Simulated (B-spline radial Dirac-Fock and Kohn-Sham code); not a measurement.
Kohn-Sham estimates against Dirac-Fock for the levels of Fr⁴⁰⁺

System: Fr⁴⁰⁺, 1s2 2s2 2p6 3s2 3p6 3d10 4s2 4p6 4d10 4f1.

The density-functional columns are spherical, spin-unpolarised Dirac-Kohn-Sham results without Breit or QED terms: −ε is minus the orbital energy of the initial state and ΔSCF the difference of two total energies. The reference in the last column comes from Dirac-Fock (average of configuration) total-energy differences with a finite nucleus, the Breit interaction including its frequency dependence, and self-energy and vacuum-polarisation corrections. All numbers are from a B-spline atomic structure program, in eV; a selection of levels is shown. The Kohn-Sham columns are given as differences from the reference. For the 1s level of heavy atoms much of the gap between ΔSCF and the reference is the Breit and QED part, -606.4 eV here; for other levels the error of the functional can be larger.

```
level  LDA −ε − DF  LDA ΔSCF − DF  Dirac-Fock
   1s       -132.4         +598.5    102841.9
   2s       -207.1          -46.6     20361.1
2p1/2       -142.7          +58.5     19620.2
2p3/2       -173.5           -7.0     16746.2
   3s       -125.1          -60.8      6352.7
3p1/2       -102.1          -34.0      6022.9
3p3/2       -101.0          -39.3      5354.3
3d3/2        -76.6           -5.7      4831.7
3d5/2        -78.8          -10.0      4694.6
   4s        -65.1          -31.2      2680.9
4p1/2        -52.8          -18.5      2532.5
4p3/2        -53.0          -21.0      2332.4
4d3/2        -31.9           +0.9      2093.6
4d5/2        -32.6           -0.4      2053.7
   4f        -31.8           +3.1      1780.9
```

Values without a named source are computed, but for edge energies of neutral atoms, which are taken from tables.
